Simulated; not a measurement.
## Abstraction of Cl: GeH2(CH3)Cl + Si(CH3)(SiH3)Cl → GeH2(CH3) + Si(CH3)(SiH3)Cl2

Species: GeH2(CH3)Cl, singlet; Si(CH3)(SiH3)Cl, doublet; GeH2(CH3), doublet; Si(CH3)(SiH3)Cl2, singlet. A radical takes Cl: the energy is the difference in strength between the Ge–Cl bond broken and the Si–Cl bond made.

Shapes, held fixed at every level: PBE0-D4/def2-TZVP. Programs: an electronic-structure code. The zero-point and thermal change to 298 K, harmonic and unscaled (PBE0-D4/def2-TZVP), is -2.1 kJ/mol.

```tsv
level	kind	ΔH(298 K) (kJ/mol)	less CCSD(T)/def2-TZVPP
MP2/def2-TZVPP	perturbation theory	-42.1	-4.9
HF/def2-TZVPP	Hartree–Fock	-32.9	+4.3
r2SCAN-D4/def2-TZVPP	meta-GGA	-36.2	+1.0
B3LYP-D4/def2-TZVPP	global hybrid	-37.5	-0.3
CCSD(T)/def2-SVP	coupled cluster or CI	-39.4	-2.2
CCSD/def2-TZVPP	coupled cluster or CI	-36.7	+0.5
CCSD(T)/def2-TZVPP	coupled cluster or CI	-37.2	0.0
```

The highest level, CCSD(T)/def2-TZVPP, gives ΔH(298 K) = -37.2 kJ/mol; the levels span -42.1 to -32.9. The column of differences is taken from that level and isn't an error. No measured value is set beside it here. Open shells run unrestricted. Relativity is left out for Ge. Outer-core shells of Ge are correlated, in sets that cover them unevenly.

Time and hardware: 20 timed runs behind this (inputs of 7 to 11 atoms) took 3 s to 19 min of wall time each (median 7.8 s), on 2 to 4 threads of Arm Neoverse V2 (where recorded). Some hosts were shared with other jobs. The program was a development build.
